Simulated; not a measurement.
Neutral meitnerium, configuration [Rn] 5f13 6d7 7s2 7p1 (a chosen configuration; the ground configuration is not known).

Method: scalar-relativistic Kohn-Sham, PBE, spin-unpolarised, spherical densities, point nucleus; computed with a radial shooting solver on a logarithmic mesh with Libxc functionals.

Energy parts (eV):
total: -1189146.13
kinetic: 1561038.94
electron-nucleus: -3158042.76
Hartree: 425504.81
exchange-correlation: -17647.13

Orbitals (lengths in bohr, moments of r in powers of bohr):
| orbital | occ. | eigenvalue (eV) | <r^2> | <r> | <1/r> |
|---|---|---|---|---|---|
| 1s | 2 | -179651.7 | 0.0001529 | 0.01026 | 178.3 |
| 2s | 2 | -36098.78 | 0.002235 | 0.04311 | 41.93 |
| 2p | 6 | -27460.35 | 0.002286 | 0.04307 | 30.22 |
| 3s | 2 | -9599.951 | 0.01452 | 0.1124 | 14.97 |
| 3p | 6 | -7290.462 | 0.01721 | 0.1216 | 11.81 |
| 3d | 10 | -5843.492 | 0.01464 | 0.1120 | 10.68 |
| 4s | 2 | -2702.974 | 0.06509 | 0.2401 | 6.536 |
| 4p | 6 | -1956.757 | 0.08172 | 0.2683 | 5.345 |
| 4d | 10 | -1405.676 | 0.08813 | 0.2770 | 4.792 |
| 4f | 14 | -882.3400 | 0.08037 | 0.2639 | 4.440 |
| 5s | 2 | -686.1379 | 0.2540 | 0.4767 | 3.076 |
| 5p | 6 | -440.4203 | 0.3395 | 0.5502 | 2.525 |
| 5d | 10 | -242.2855 | 0.4395 | 0.6230 | 2.152 |
| 5f | 13 | -59.9731 | 0.6814 | 0.7640 | 1.701 |
| 6s | 2 | -121.3361 | 1.083 | 0.9860 | 1.381 |
| 6p | 6 | -57.0673 | 1.715 | 1.237 | 1.060 |
| 6d | 7 | -9.9111 | 3.923 | 1.835 | 0.7049 |
| 7s | 2 | -10.7069 | 7.234 | 2.530 | 0.5028 |
| 7p | 1 | -2.1814 | 21.53 | 4.283 | 0.2948 |

The highest occupied level is 7p at -2.181 eV. The density falls to 0.001 e/bohr^3 at r = 4.78 bohr. Summed over all electrons, <r^2> = 94.64 bohr^2, which gives a Langevin (diamagnetic) susceptibility term of -75 x 10^-6 cm^3/mol.

The run behind this took 0.22 s of wall time on one thread (processor not recorded).
